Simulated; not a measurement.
CH$_{6}$OSiZn (SMILES C[O][Zn][SiH3]), singlet, at a GFN2-xTB geometry (such geometries of metal compounds can be far from the true shape).

Input for the program:
Input:
```yaml
crystal:
  periodic: [false, false, false]
  atoms:
    - {symbol: Zn, position_ang: [0.41339946, -0.20628616, -0.24800384]}
    - {symbol: O, position_ang: [-1.21492888, -0.27005790, -0.89890395]}
    - {symbol: C, position_ang: [-2.20627517, -0.59509321, -1.81428426]}
    - {symbol: H, position_ang: [-3.15311428, -0.14323021, -1.49054806]}
    - {symbol: H, position_ang: [-1.97367843, -0.21524794, -2.81757856]}
    - {symbol: H, position_ang: [-2.35214032, -1.68110424, -1.88214625]}
    - {symbol: Si, position_ang: [1.03699268, 0.77781165, 1.77690417]}
    - {symbol: H, position_ang: [0.46831110, 0.07008051, 2.93152359]}
    - {symbol: H, position_ang: [0.56728453, 2.16607506, 1.87115068]}
    - {symbol: H, position_ang: [2.48053817, 0.83367107, 2.02799289]}
basis:
  gaussian:
    orbitals: pcseg-0.json
hamiltonian:
  xc: b3lyp
```
The basis file holds pcseg-0 in the JSON format of the Basis Set Exchange.

**Question.** What is the computed number of basis functions (B3LYP/pcseg-0)?

**Answer.** 67

**Question.** Estimate the total energy that B3LYP/pcseg-0 returns for this input.

**Answer.** -2181.2490 Eh
